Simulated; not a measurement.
The chlorine ion Cl4+, configuration [Ne] 3s2 3p0.5 4f0.5 (fractional occupations, a model configuration). Calculated with a radial shooting solver on a logarithmic mesh with Libxc functionals: scalar-relativistic Kohn-Sham, SOGGA, spin-unpolarised, spherical densities, finite nucleus; Fermi nuclear charge, rms radius 3.3654 fm.

Unscreened Slater integrals over Kohn-Sham orbitals (eV).

integral,value
"F0(4f,4f)",6.8568
"F2(4f,4f)",3.7325
"F4(4f,4f)",2.4645
"F6(4f,4f)",1.8133
"F0(4f,3p)",8.5409
"F2(4f,3p)",2.4440
"G2(4f,3p)",1.3270
"G4(4f,3p)",0.87415
"F0(4f,3s)",8.5763
"G3(4f,3s)",0.87340
"F0(4f,2p)",8.6819
"F2(4f,2p)",0.29119
"G2(4f,2p)",0.015092
"G4(4f,2p)",0.0096660
"F0(3p,3p)",17.245
"F2(3p,3p)",8.8394
"F0(3p,3s)",17.751
"G1(3p,3s)",11.926
"F0(3p,2p)",23.205
"F2(3p,2p)",4.5918
"G0(3p,2p)",1.9019
"G2(3p,2p)",1.9333
"F0(3s,3s)",18.317
"F0(3s,2p)",24.154
"G1(3s,2p)",2.0483
"F0(2p,2p)",61.711
"F2(2p,2p)",28.668

Derived for the open shells (J is the average intra-shell exchange parameter used in DFT+U). 3p: J = F2/5 = 1.768 eV. 4f: F4/F2 = 0.660, F6/F2 = 0.486, J = (286 F2 + 195 F4 + 250 F6)/6435 = 0.3110 eV.

The calculation behind this needed 0.09 s of wall time on one thread (processor not recorded).
